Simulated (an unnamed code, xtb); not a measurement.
Isomers of C2H10InN in order of energy

4 gas-phase structures of C2H10InN, from a drawn sample of its isomers (lower ones may exist). Each was relaxed with GFN2-xTB; where two conformers were screened, the lower at r2SCAN-D4/def2-SVP is listed:

A. a singlet given by its coordinates
B. `C[NH+](C)[InH3-]`, a singlet
C. `CC[NH2+][InH3-]`, a singlet
D. `C[NH2+][InH2-][CH3]`, a singlet

A (Å):

```xyz
14

C     0.5290    1.4303    1.0585
C    -1.0044   -1.3597   -1.1342
In    0.6748   -0.0083   -0.6211
N     0.3243    1.6173   -2.4153
H     0.6823    0.9391    2.0186
H    -0.4714    1.8647    1.0613
H     1.2585    2.2350    0.9713
H     2.2467   -0.3710   -1.2628
H    -1.9400   -0.8952   -0.8185
H    -1.0546   -1.5504   -2.2065
H    -0.9178   -2.3198   -0.6254
H     0.4627    1.1393   -3.3001
H     1.0344    2.3382   -2.3339
H    -0.5867    2.0643   -2.4306
```

Close contacts (Å): C1–In3 2.22, C2–In3 2.22, In3–N4 2.45, C1–H5 1.09, C1–H6 1.09, C1–H7 1.09, C2–H9 1.09, C2–H10 1.09, C2–H11 1.09, In3–H8 1.74, N4–H12 1.02, N4–H13 1.02, N4–H14 1.01.

Problem. Make a reasoned guess at their ranking by r2SCAN-D4/def2-SVP single-point energy.

Solution. Calculated order at r2SCAN-D4/def2-SVP: A (0.0), D (9.1), C (9.1), B (16.0) kcal/mol. Less than 1 kcal/mol parts D and C, so the order within that pair means little.

Energies above the lowest of each column, in kcal/mol; the last columns are at PBE0-D4/def2-SVP geometries:

```json
{"structure": "A", "GFN2-xTB": "21.1", "HF/STO-3G": "0.0", "r2SCAN-D4/def2-SVP": "0.0", "PBE0-D4/def2-SVP": "0.0", "CCSD(T)/def2-SVP + ΔMP2/def2-TZVPP": "0.0"}
{"structure": "D", "GFN2-xTB": "12.4", "HF/STO-3G": "7.1", "r2SCAN-D4/def2-SVP": "9.1", "PBE0-D4/def2-SVP": "8.1", "CCSD(T)/def2-SVP + ΔMP2/def2-TZVPP": "12.7"}
{"structure": "C", "GFN2-xTB": "0.8", "HF/STO-3G": "7.3", "r2SCAN-D4/def2-SVP": "9.1", "PBE0-D4/def2-SVP": "7.4", "CCSD(T)/def2-SVP + ΔMP2/def2-TZVPP": "15.8"}
{"structure": "B", "GFN2-xTB": "0.0", "HF/STO-3G": "12.6", "r2SCAN-D4/def2-SVP": "16.0", "PBE0-D4/def2-SVP": "14.2", "CCSD(T)/def2-SVP + ΔMP2/def2-TZVPP": "22.2"}
```

CCSD(T)/def2-SVP + ΔMP2/def2-TZVPP puts A lowest; GFN2-xTB picks B. Flexible structures stand in one conformer each, not always the lowest. The ΔMP2 step shifts differences by up to 7.9 kcal/mol, which makes them less sure. Atoms past krypton carry core potentials in the def2 sets, without spin–orbit terms. ΔMP2 is the change of the MP2 energy from the smaller to the larger basis.

Over these structures GFN2-xTB departs from r2SCAN-D4/def2-SVP by 12.2 kcal/mol on average once a common shift is removed. The r2SCAN-D4/def2-SVP energy: about 3.5 s on a shared host (unnamed code, xtb 6.7.1).
